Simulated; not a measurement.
Program: an electronic-structure code.

The input (input.yaml):

```yaml
crystal:
  periodic: [false, false, false]
  atoms:
    - { symbol: O, position_ang: [-0.679451, -2.440626, -0.26804] }
    - { symbol: Al, position_ang: [0.542005, -1.433205, 0.381464] }
    - { symbol: Si, position_ang: [0.0481, 0.931249, 0.073319] }
    - { symbol: O, position_ang: [-0.930484, 1.321492, -1.217339] }
    - { symbol: O, position_ang: [1.446595, 1.79698, -0.125801] }
    - { symbol: Cl, position_ang: [-0.945405, 1.567267, 1.833198] }
    - { symbol: H, position_ang: [-0.718712, -3.401401, -0.232275] }
    - { symbol: H, position_ang: [1.778974, -2.067618, 1.143423] }
    - { symbol: H, position_ang: [-1.817819, 0.942019, -1.231297] }
    - { symbol: H, position_ang: [1.359197, 2.732641, -0.353651] }
basis:
  gaussian: { orbitals: def2-SVP }
hamiltonian:
  xc: b3lyp
neb:
  order_check: false
  images: 7
  f_tol: 0.2
  max_iterations: 8
  final_atoms:
    - { symbol: O, position_ang: [-0.11165441, -2.74965156, -0.26326786] }
    - { symbol: Al, position_ang: [0.63015588, -1.468243, 0.58723553] }
    - { symbol: Si, position_ang: [-0.08314423, 0.84679488, 0.20834434] }
    - { symbol: O, position_ang: [-1.24203283, 0.81111985, -0.99241215] }
    - { symbol: O, position_ang: [1.08887572, 1.99213675, -0.11378618] }
    - { symbol: Cl, position_ang: [-0.94484958, 1.57005941, 1.97928604] }
    - { symbol: H, position_ang: [-0.82430538, -2.66832476, -0.90483491] }
    - { symbol: H, position_ang: [1.75554578, -1.90250748, 1.60526949] }
    - { symbol: H, position_ang: [-1.74873013, 1.61957638, -1.1531722] }
    - { symbol: H, position_ang: [1.56313919, 1.89783753, -0.94966112] }
  initial_path: idpp
  relax_end_points: true
```

Run as:

```bash
$ dft run input.yaml --threads 2 --pin off --max-ram 3072MiB --backend cpu --events-out ev --progress --plain --runs-dir out
```

**Question.** Does this input run?

**Answer.** The input was rejected before any iteration.

```
Error: invalid value for `basis.gaussian`: such a run doesn't read neb.relax_end_points; remove what it names
```

Time and hardware: the B3LYP/def2-SVP path search behind this (10 atoms in its input) lasted 0.03 s of wall time on 2 threads of AMD EPYC 9R45 (Zen 5). The host was shared, so the time is rough. The program was a development build.
